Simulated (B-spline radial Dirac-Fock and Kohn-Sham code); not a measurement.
# Ionisation of each subshell: Li⁺

System: lithium as Li⁺, configuration 1s2, inside a Watson sphere of charge -1 and radius 1.8 Å (a model of the Madelung potential; inside it an electron's potential energy is raised by 8.0 eV); nuclear rms radius 2.444 fm (A = 7).

The run's input, task.json:

```json
{"items": [{
  "Z": 3,
  "q": 1,
  "cfg": [[1, 0, 2]],
  "A": 7,
  "rrms": 2.444,
  "watson": [-1, 1.8],
  "do": ["binding"]
}]}
```

Command: `python xray_run.py task.json out`

Model: multi-electron Dirac-Fock with separately optimised hole states, Breit and Lamb-shift corrections added in first order. Program: a radial finite-basis atomic code. No correlation. Energies are counted from the vacuum level.

All terms are in eV, carry their sign (relaxation lowers the binding energy) and add up to the binding energy; ⟨r⟩ is the mean radius of the orbital in the initial state.

```tsv
subshell	−ε (Koopmans)	relaxation	Breit	QED	binding energy	⟨r⟩ (bohr)
K	67.99	-1.52	-0.01	0.00	66.46	0.572
```

Values without a named source are computed, but for edge energies of neutral atoms, which are taken from tables.
